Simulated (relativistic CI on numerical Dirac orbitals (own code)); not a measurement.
Line list: Forbidden lines, Cm21+

Computed by Dirac-Coulomb-Breit CI, separate exchange-only KLI orbitals for each configuration, model QED (radiative potential, 1s self-energy scaled to tabulated hydrogen-like ionisation energies), unscaled Slater integrals (own radial code, finite nucleus).

Configurations in the expansion (outside the closed core [Kr] 4d10 4f14): 5s2 5p6 5d7, 5s2 5p6 5d6 5f, 5s2 5p5 5d8, 5s2 5p6 5d6 6s, 5s2 5p4 5d9, 5s2 5p6 5d6 5g, 5s 5p6 5d8, 5s2 5p6 5d6 6p, 5s2 5p6 5d5 6s2, 5s2 5p6 5d5 5f 6s, 5s2 5p6 5d6 6d, 5p6 5d9, 5s2 5p6 5d5 6p2, 5s2 5p6 5d6 7s, 5s 5p5 5d9, 5s 5p6 5d6 6s2. Levels of other configurations are missing.

| λ vac (Å) | Lower | Upper | Type | A (s⁻¹) | gf | Branching (%) |
| --- | --- | --- | --- | --- | --- | --- |
| 93.158 | 5s2 5p6 5d7 4F_9/2 [1] | 5s2 5p6 5d6 6s 6D_7/2 [42] | E2 | 1.68e+06 | 1.75e-05 | 32.0 |
| 94.989 | 5s2 5p6 5d7 2P_3/2 [2] | 5s2 5p6 5d6 6s 6D_7/2 [42] | E2 | 5.51e+05 | 5.96e-06 | 10.5 |
| 96.181 | 5s2 5p6 5d7 2D_5/2 [3] | 5s2 5p6 5d6 6s 6D_7/2 [42] | E2 | 7.25e+05 | 8.05e-06 | 13.9 |
| 99.450 | 5s2 5p6 5d7 2D_5/2 [3] | 5s2 5p6 5d6 6s 4P_1/2 [31] | E2 | 1.18e+07 | 3.50e-05 | 96.8 |
| 99.675 | 5s2 5p6 5d7 4F_9/2 [1] | 5s2 5p6 5d6 6s 4P_5/2 [25] | E2 | 7.11e+06 | 6.36e-05 | 77.0 |
| 99.917 | 5s2 5p6 5d7 4F_9/2 [1] | 5s2 5p6 5d6 6s 2F_7/2 [24] | E2 | 1.21e+07 | 1.44e-04 | 60.7 |
| 100.80 | 5s2 5p6 5d7 2P_3/2 [2] | 5s2 5p6 5d6 6s 2P_3/2 [28] | E2 | 1.11e+07 | 6.75e-05 | 65.4 |
| 101.54 | 5s2 5p6 5d7 4F_9/2 [1] | 5s2 5p6 5d6 6s 6D_9/2 [20] | E2 | 5.03e+06 | 7.77e-05 | 91.3 |
| 101.77 | 5s2 5p6 5d7 2P_3/2 [2] | 5s2 5p6 5d6 6s 4P_5/2 [25] | E2 | 1.01e+06 | 9.38e-06 | 10.9 |
| 102.03 | 5s2 5p6 5d7 2P_3/2 [2] | 5s2 5p6 5d6 6s 2F_7/2 [24] | E2 | 2.33e+06 | 2.91e-05 | 11.7 |
| 102.14 | 5s2 5p6 5d7 2D_5/2 [3] | 5s2 5p6 5d6 6s 2P_3/2 [28] | E2 | 5.78e+06 | 3.61e-05 | 34.1 |
| 102.45 | 5s2 5p6 5d7 4F_7/2 [4] | 5s2 5p6 5d6 6s 6D_7/2 [42] | E2 | 8.79e+05 | 1.11e-05 | 16.8 |
| 103.14 | 5s2 5p6 5d7 2D_5/2 [3] | 5s2 5p6 5d6 6s 4P_5/2 [25] | E2 | 1.07e+06 | 1.03e-05 | 11.6 |
| 103.40 | 5s2 5p6 5d7 2D_5/2 [3] | 5s2 5p6 5d6 6s 2F_7/2 [24] | E2 | 5.33e+06 | 6.84e-05 | 26.8 |
| 104.62 | 5s2 5p6 5d7 4P_5/2 [7] | 5s2 5p6 5d6 6s 6D_7/2 [42] | E2 | 1.07e+06 | 1.40e-05 | 20.4 |
| 105.14 | 5s2 5p6 5d7 2D_5/2 [3] | 5s2 5p6 5d6 6s 6D_9/2 [20] | E2 | 4.55e+05 | 7.54e-06 | 8.3 |
| 619.83 | 5s2 5p6 5d7 4P_5/2 [7] | 5s2 5p6 5d7 2D_5/2 [18] | M1 | 1.28e+04 | 4.42e-06 | 32.4 |
| 631.91 | 5s2 5p6 5d7 2P_3/2 [2] | 5s2 5p6 5d7 2D_3/2 [12] | M1 | 3.32e+03 | 7.94e-07 | 28.2 |
| 688.72 | 5s2 5p6 5d7 2D_5/2 [3] | 5s2 5p6 5d7 2D_3/2 [12] | M1 | 7.60e+03 | 2.16e-06 | 64.6 |
| 716.67 | 5s2 5p6 5d7 4F_9/2 [1] | 5s2 5p6 5d7 2F_7/2 [10] | M1 | 1.52e+03 | 9.39e-07 | 41.2 |
| 717.27 | 5s2 5p6 5d7 2F_7/2 [10] | 5s2 5p6 5d7 2D_5/2 [18] | M1 | 4.31e+03 | 2.00e-06 | 10.9 |
| 726.26 | 5s2 5p6 5d7 4F_7/2 [4] | 5s2 5p6 5d7 2F_7/2 [17] | M1 | 8.02e+03 | 5.07e-06 | 29.4 |
| 759.02 | 5s2 5p6 5d7 2F_5/2 [11] | 5s2 5p6 5d7 2D_5/2 [18] | M1 | 1.17e+04 | 6.05e-06 | 29.5 |
| 762.80 | 5s2 5p6 5d7 4F_9/2 [1] | 5s2 5p6 5d7 2H_11/2 [9] | M1 | 1.37e+03 | 1.43e-06 | 96.1 |
| 799.10 | 5s2 5p6 5d7 4F_5/2 [13] | 5s2 5p6 5d7 2D_3/2 [19] | M1 | 4.52e+04 | 1.73e-05 | 60.9 |
| 822.67 | 5s2 5p6 5d7 2H_9/2 [5] | 5s2 5p6 5d7 2F_7/2 [17] | M1 | 1.09e+04 | 8.83e-06 | 39.9 |
| 837.95 | 5s2 5p6 5d7 4P_3/2 [14] | 5s2 5p6 5d7 2D_3/2 [19] | M1 | 2.35e+04 | 9.91e-06 | 31.7 |
| 854.40 | 5s2 5p6 5d7 2H_9/2 [5] | 5s2 5p6 5d7 2H_9/2 [16] | M1 | 1.56e+04 | 1.71e-05 | 58.9 |
| 881.37 | 5s2 5p6 5d7 2D_5/2 [3] | 5s2 5p6 5d7 2F_5/2 [11] | M1 | 5.41e+03 | 3.78e-06 | 79.7 |
| 881.41 | 5s2 5p6 5d7 4F_9/2 [1] | 5s2 5p6 5d7 2H_9/2 [5] | M1 | 1.59e+04 | 1.85e-05 | 99.7 |
| 885.20 | 5s2 5p6 5d7 4F_7/2 [4] | 5s2 5p6 5d7 4F_5/2 [13] | M1 | 4.23e+04 | 2.98e-05 | 83.7 |
| 944.97 | 5s2 5p6 5d7 4P_1/2 [8] | 5s2 5p6 5d7 2P_1/2 [15] | M1 | 2.38e+04 | 6.37e-06 | 76.1 |
| 945.25 | 5s2 5p6 5d7 2D_5/2 [3] | 5s2 5p6 5d7 2F_7/2 [10] | M1 | 1.84e+03 | 1.97e-06 | 49.8 |
| 978.44 | 5s2 5p6 5d7 4P_3/2 [6] | 5s2 5p6 5d7 4P_3/2 [14] | M1 | 1.91e+04 | 1.10e-05 | 48.3 |
| 998.87 | 5s2 5p6 5d7 2P_3/2 [2] | 5s2 5p6 5d7 4P_1/2 [8] | M1 | 1.74e+04 | 5.20e-06 | 99.7 |
| 999.89 | 5s2 5p6 5d7 2D_3/2 [12] | 5s2 5p6 5d7 2D_5/2 [18] | M1 | 7.08e+03 | 6.37e-06 | 17.9 |
| 1006.0 | 5s2 5p6 5d7 2H_11/2 [9] | 5s2 5p6 5d7 2H_9/2 [16] | M1 | 8.55e+03 | 1.30e-05 | 32.2 |
| 1015.5 | 5s2 5p6 5d7 4P_5/2 [7] | 5s2 5p6 5d7 4P_3/2 [14] | M1 | 1.92e+04 | 1.19e-05 | 48.5 |
| 1027.6 | 5s2 5p6 5d7 4F_9/2 [1] | 5s2 5p6 5d7 4F_7/2 [4] | M1 | 2.31e+04 | 2.92e-05 | 93.9 |
| 1031.7 | 5s2 5p6 5d7 2P_3/2 [2] | 5s2 5p6 5d7 4P_5/2 [7] | M1 | 6.64e+03 | 6.36e-06 | 53.3 |
| 1037.3 | 5s2 5p6 5d7 4P_3/2 [6] | 5s2 5p6 5d7 4F_5/2 [13] | M1 | 4.97e+03 | 4.81e-06 | 9.8 |
| 1047.4 | 5s2 5p6 5d7 2F_7/2 [10] | 5s2 5p6 5d7 2F_7/2 [17] | M1 | 4.15e+03 | 5.46e-06 | 15.2 |
| 1073.0 | 5s2 5p6 5d7 2P_3/2 [2] | 5s2 5p6 5d7 4P_3/2 [6] | M1 | 1.04e+04 | 7.18e-06 | 50.1 |
| 1192.3 | 5s2 5p6 5d7 2D_5/2 [3] | 5s2 5p6 5d7 4P_5/2 [7] | M1 | 5.64e+03 | 7.21e-06 | 45.2 |
| 1247.8 | 5s2 5p6 5d7 2D_5/2 [3] | 5s2 5p6 5d7 4P_3/2 [6] | M1 | 1.04e+04 | 9.68e-06 | 49.9 |

Terms are leading LS components. Brackets give the number of a level in order of energy, since labels repeat. The list gives strong lines, with weight on those to low levels, among the lowest 200 of 2878 levels, so that lines to higher ones, which can be the strongest, are missing. Levels whose partners in the same complex of configurations lie outside the list can be far off, and so can their lines. Rates are taken at the computed energies, electric ones in the length gauge.

At this charge energies of transitions that change n are usually good to better than 1 %, and those within a shell (Δn = 0) to a few per cent. Terms inside the open d or f shell come out 10 to 20 % too wide with unscaled integrals.

LS names give the leading component of a level, which can be under half, so a name can repeat, a term be missing and a line seem to break the LS rules.

Time and hardware: the run behind this took 3.8 s on one thread (processor not recorded).
